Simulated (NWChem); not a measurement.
|  | SMILES | formula | geometry optimised at |
|---|---|---|---|
| A | [C@@H](C)(Br)Cl | C2H4BrCl | PBE0/def2-SVP |
| B | [F][W]([F])([F])([F])([F])[F] | WF6 | PBE0/def2-SVP |
| C | [SiH3][O][Al]([O][SiH3])[CH3] | CH9AlO2Si2 | B3LYP/6-31G* (spherical d) |
| D | C(C[SiH2]Cl)#N | C2H4ClNSi | PBE0/def2-SVP |

**Question.** Rank by dipole moment, lowest first, as NWChem gives it at LDA (Slater exchange, PW92)/def2-SVP; def2 core potentials past Kr. Flexible species stand in one conformer each, which need not be the lowest.

**Answer.** B (0.00 D), C (1.06 D), A (1.86 D), D (4.04 D)
